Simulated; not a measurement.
Cn, configuration [Rn] 5f14 6d10 7s2 (a chosen configuration; the ground configuration is not known). Calculated with a radial shooting solver on a logarithmic mesh with Libxc functionals: Dirac Kohn-Sham, LDA (Slater exchange, Perdew-Wang correlation), spin-unpolarised, spherical densities, finite nucleus; Fermi nuclear charge, rms radius 6.07 fm (estimated from 0.836 A^(1/3) + 0.57 fm).

Spin-orbit splittings of the eigenvalues, e(l+1/2) - e(l-1/2), with zeta = 2 splitting/(2l+1) and mean radii in bohr:

shell  occ.  splitting (eV)  zeta (eV)  <r> j=l-1/2  <r> j=l+1/2
2p        6           10830       7219      0.03123      0.04462
3p        6            2616       1744      0.09865       0.1225
3d       10           447.6      179.0       0.1044       0.1109
4p        6           744.9      496.6       0.2246       0.2683
4d       10           120.4      48.15       0.2596       0.2712
4f       14           35.40      10.11       0.2504       0.2558
5p        6           214.0      142.6       0.4606       0.5467
5d       10           30.26      12.11       0.5783       0.6042
5f       14           6.330      1.809       0.7033       0.7204
6p        6           44.07      29.38       0.9930        1.231
6d       10           3.204      1.281        1.665        1.826

Timing: the run behind this took 0.27 s (wall time) on one thread (processor not recorded).
